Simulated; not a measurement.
C3H7BO can be A, `B/C=C(\C)O`, or B, `B/C(O)=C/C`.

Isolated molecules relaxed with PBE0-D4/def2-TZVP; ΔE leaves out vibrations. CBS: MP2 limit from def2 TZ/QZ plus the TZ coupled-cluster correction, frozen cores. Double bonds are as drawn, so ΔE can hold a change between cis and trans. Functionals use def2-TZVPP. B3LYP here is the variant with VWN-RPA as its local correlation; programs differ in this. Each species was taken in one conformer, which may not be the lowest.

Task: Which isomer does CCSD(T)/CBS put lower? Give the gap. (Best estimate.)

Result: Computed: A, by 21.8 kJ/mol.

Task: Give E(B) − E(A) in kJ/mol with MP2/def2-TZVPP, B3LYP, B2PLYP, ωB97M-V, CCSD(T)/def2-TZVPP, B3LYP-D4, PBE0-D4. (Best estimate.)

Result: the program gave: MP2/def2-TZVPP 25.4, B3LYP 23.0, B2PLYP 24.0, ωB97M-V 25.9, CCSD(T)/def2-TZVPP 22.4, B3LYP-D4 23.8, PBE0-D4 26.2. None reverses the order clearly.

Largest T1 diagnostic: 0.013.

Wall times of runs on species here (12 atoms): PBE0-D4/def2-TZVPP single point (2 runs), 0.85 to 2.7 s each; CCSD(T)/def2-TZVPP single point (2 runs), 35 s to 2.7 min each. They ran on 4 threads of AMD EPYC 9R45 or Arm Neoverse V1. The hosts were shared, and the program was a development build.
